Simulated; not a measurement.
Start from `C[SiH](F)[SiH2]F` and change one atom or group to get `C[SiH](F)[SiH3]`.

PBE0-D4/def2-TZVP geometries, multiplicity 1. Each molecule was computed in one conformer, which needn't be the lowest.

```tsv
property	`C[SiH](F)[SiH2]F`
LUMO energy (ωB97M-V/def2-TZVPP) / eV	0.80
ideal-gas entropy at 298 K and 1 bar (rigid rotor, harmonic PBE0-D4/def2-TZVP) / J/(mol·K)	373
zero-point energy (PBE0-D4/def2-TZVP) / kJ/mol	180.0
LUMO energy (PBE/def2-TZVPP) / eV	-1.84
size of the dipole moment (ωB97M-V/def2-TZVPP) / D	0.97
HOMO energy (PBE/def2-TZVPP) / eV	-6.86
```

**Question.** What does the change do to each property? (Estimate.)

**Answer.** The program gave:
```csv
property,`C[SiH](F)[SiH3]`,shift
LUMO energy (ωB97M-V/def2-TZVPP) / eV,1.56,0.76
"ideal-gas entropy at 298 K and 1 bar (rigid rotor, harmonic PBE0-D4/def2-TZVP) / J/(mol·K)",350,-23
zero-point energy (PBE0-D4/def2-TZVP) / kJ/mol,191.6,11.6
LUMO energy (PBE/def2-TZVPP) / eV,-1.09,0.75
size of the dipole moment (ωB97M-V/def2-TZVPP) / D,1.58,0.61
HOMO energy (PBE/def2-TZVPP) / eV,-6.89,-0.03
```

Dipoles are sizes alone; their direction can turn. Modes under 60 cm⁻¹, often nearly free rotors, make the harmonic entropy too high.

Positive LUMOs are unbound, so they and the gaps depend on the basis.

Wall times of runs on species here (11 atoms): PBE0-D4/def2-TZVPP single point (2 runs), 2 to 2.9 s each; B97M-V/def2-TZVPP single point (2 runs), 5.5 to 9 s each; PBE0-D4/def2-TZVP relaxation (2 runs), 16 to 21 s each; PBE0-D4/def2-TZVP vibrational analysis (2 runs), 1.7 to 2.2 min each. They ran on 4 threads of Arm Neoverse V1 or Intel Xeon Platinum 8488C. The hosts were shared, and the program was a development build.
